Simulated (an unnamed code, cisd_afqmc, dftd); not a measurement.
Species: AlNH4, charge 0, singlet. AlNH4 (SMILES [AlH2][NH2]).
B3LYP-D3(BJ)/def2-TZVP minimum from the unnamed code:
```
Al
N 1 1.7703
H 2 1.0083 1 124.92
H 2 1.0083 3 110.17 1 180.00
H 1 1.5771 2 117.86 3 180.00
H 1 1.5771 5 124.27 2 180.00
```
Charge 0, spin multiplicity 1.

Property: enthalpy of formation at 298 K (by atomisation, with harmonic B3LYP-D3(BJ) thermal terms and the atoms' measured values of the G2/97 table; no spin-orbit terms), in kcal/mol. UHF or UKS for unpaired electrons; spin-orbit terms are left out. Cores are frozen in correlated methods. Rows without X2C or -DK are non-relativistic. The Monte Carlo rows (phaseless AFQMC, CISD trial, step 0.005/hartree) carry one-sigma bars that omit the constraint's bias. Outlying blocks are dropped, and bars are widened where a walk drifts. Over all cases where full CI ran beside it in this data, AFQMC minus full CI had a median of +0.1 mEh and passed +0.4 mEh in a tenth of the cases. CBS(X,Y): correlation extrapolated as X^-3, Hartree-Fock from the larger set (Q,5: extrapolated as (X+1)exp(-9√X)). A bracket is a step between two methods taken in the basis named. The functionals are non-relativistic, so their misses hold any scalar relativity. Double hybrids freeze cores in their MP2 part. 'core' is core correlation in cc-pwCVTZ (1s frozen past Ne), 'X2C' scalar relativity in cc-pVTZ-DK, both at CCSD(T). For partners of very few electrons the exact lower level stands in for a higher one.

| level | program | enthalpy of formation at 298 K (kcal/mol) | difference against the last row |
|---|---|---|---|
| HF/cc-pV(T+d)Z | unnamed code | 119.1 | 122.1 |
| B3LYP/def2-TZVPD | unnamed code | -2.2 | 0.8 |
| r2SCANh-D4/def2-TZVPD | unnamed code + dftd4 | 2.8 | 5.8 |
| B2GP-PLYP-D4/def2-TZVPD | unnamed code + dftd4 | 4.0 | 7.0 |
| MP2/cc-pV(5+d)Z | unnamed code | -2.5 | 0.5 |
| CCSD(T)/cc-pV(T+d)Z | unnamed code | 9.1 | 12.1 |
| CCSD(T)/CBS(cc-pV(T+d)Z,cc-pV(Q+d)Z) + core + X2C | unnamed code | -3.4 | -0.4 |
| CCSDT(Q)/cc-pV(D+d)Z | unnamed code | 37.0 | 40.0 |
| CCSDT(Q)/cc-pV(T+d)Z | unnamed code | 9.0 | 12.0 |
| CCSDTQ/cc-pV(D+d)Z | unnamed code | 37.0 | 40.0 |
| AFQMC/CISD/cc-pV(D+d)Z | cisd_afqmc | 37.1 ± 0.3 | 40.1 |
| CCSD(T)/CBS(cc-pV(Q+d)Z,cc-pV(5+d)Z) + [CCSDT(Q) - CCSD(T)]/cc-pV(T+d)Z + [CCSDTQ - CCSDT(Q)]/cc-pV(D+d)Z + core + X2C | unnamed code | -3.0 | 0.0 |
